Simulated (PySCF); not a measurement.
## Correlation energy of Cu²⁺ (copper, charge +2)

[Ar] 3d8 4p1, one real determinant (an excited configuration). Computed with PySCF 2.14 in dyall-v2z (15s11p6d2f, 92 functions), with scalar relativity by spin-free X2C-1e. Frozen: [Ar]; 9 electrons correlated; the 25 highest virtual orbitals of each spin left out.

```json
{"level": "CCSD", "correlation energy (mhartree)": "-221.31"}
{"level": "(T)", "correlation energy (mhartree)": "-3.53"}
{"level": "CCSD(T)", "correlation energy (mhartree)": "-224.84"}
```

Diagnostics: T1 = 0.0071, D1 = 0.0191, largest double amplitude 0.037.

The real determinant used has ⟨L²⟩ near 14 against 20 for a pure G term, so it mixes terms.

Cost of the coupled-cluster step: about 17 core-seconds, for 9 correlated electrons.

Iterations:

```
CC2 = 0
CCSD nocc = (np.int64(6), np.int64(3)), nmo = (58, 58)
frozen orbitals [[0, 1, 2, 3, 4, 5, 6, 7, 8, 67, 68, 69, 70, 71, 72, 73, 74, 75, 76, 77, 78, 79, 80, 81, 82, 83, 84, 85, 86, 87, 88, 89, 90, 91], [0, 1, 2, 3, 4, 5, 6, 7, 8, 67, 68, 69, 70, 71, 72, 73, 74, 75, 76, 77, 78, 79, 80, 81, 82, 83, 84, 85, 86, 87, 88, 89, 90, 91]]
max_cycle = 100
direct = 0
conv_tol = 1e-08
conv_tol_normt = 1e-06
diis_space = 8
diis_start_cycle = 0
Init t2, MP2 energy = -0.225025518788357
Init E_corr(UCCSD) = -0.225025518789097
cycle = 1  E_corr(UCCSD) = -0.217654051811631  dE = 0.00737146698  norm(t1,t2) = 0.032512
cycle = 2  E_corr(UCCSD) = -0.220498589590098  dE = -0.00284453778  norm(t1,t2) = 0.0110246
cycle = 3  E_corr(UCCSD) = -0.220543917170757  dE = -4.53275807e-05  norm(t1,t2) = 0.006765
cycle = 4  E_corr(UCCSD) = -0.220975847117049  dE = -0.000431929946  norm(t1,t2) = 0.00509123
cycle = 5  E_corr(UCCSD) = -0.221014630135531  dE = -3.87830185e-05  norm(t1,t2) = 0.0602937
cycle = 6  E_corr(UCCSD) = -0.22121126006987  dE = -0.000196629934  norm(t1,t2) = 0.00429241
cycle = 7  E_corr(UCCSD) = -0.221262143434906  dE = -5.0883365e-05  norm(t1,t2) = 0.00159329
cycle = 8  E_corr(UCCSD) = -0.221307207309007  dE = -4.50638741e-05  norm(t1,t2) = 0.000688116
cycle = 9  E_corr(UCCSD) = -0.221290991704278  dE = 1.62156047e-05  norm(t1,t2) = 0.000532867
cycle = 10  E_corr(UCCSD) = -0.221301816055073  dE = -1.08243508e-05  norm(t1,t2) = 0.000457269
cycle = 11  E_corr(UCCSD) = -0.221308870949187  dE = -7.05489411e-06  norm(t1,t2) = 0.000343247
cycle = 12  E_corr(UCCSD) = -0.22131069101875  dE = -1.82006956e-06  norm(t1,t2) = 0.000171377
cycle = 13  E_corr(UCCSD) = -0.221310406360957  dE = 2.84657793e-07  norm(t1,t2) = 4.87042e-05
cycle = 14  E_corr(UCCSD) = -0.221310371229888  dE = 3.51310692e-08  norm(t1,t2) = 9.19341e-05
cycle = 15  E_corr(UCCSD) = -0.221309655658476  dE = 7.15571412e-07  norm(t1,t2) = 0.000293511
cycle = 16  E_corr(UCCSD) = -0.221309911471077  dE = -2.55812601e-07  norm(t1,t2) = 6.03284e-06
cycle = 17  E_corr(UCCSD) = -0.221309834173143  dE = 7.72979344e-08  norm(t1,t2) = 1.83309e-06
cycle = 18  E_corr(UCCSD) = -0.22130989217197  dE = -5.79988273e-08  norm(t1,t2) = 9.56484e-07
cycle = 19  E_corr(UCCSD) = -0.221309883537572  dE = 8.63439842e-09  norm(t1,t2) = 6.00729e-07
UCCSD converged
E(UCCSD) = -1652.024524062237  E_corr = -0.2213098835375715
UCCSD(T) correction = -0.00352831577633971
```

The reference is one real determinant that mixes LS terms of this configuration.
